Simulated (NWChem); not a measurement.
|  | SMILES | formula | geometry optimised at |
|---|---|---|---|
| A | F[Si][SiH3] | Si2H3F, singlet | PBE-D3(BJ)/def2-SVP |
| B | C[Si]C | C2H6Si, singlet | PBE0/def2-SVP |
| C | [F][AlH][F] | AlHF2 | PBE0/def2-SVP |
| D | C#C[SiH2]N | C2H5NSi | PBE0/def2-SVP |

**Question.** Rank by static isotropic polarisability, lowest first, as NWChem gives it at PBE/6-31+G*. Flexible species stand in one conformer each, which need not be the lowest.

**Answer.** C (22.9 bohr³), D (54.5 bohr³), B (60.8 bohr³), A (63.4 bohr³)
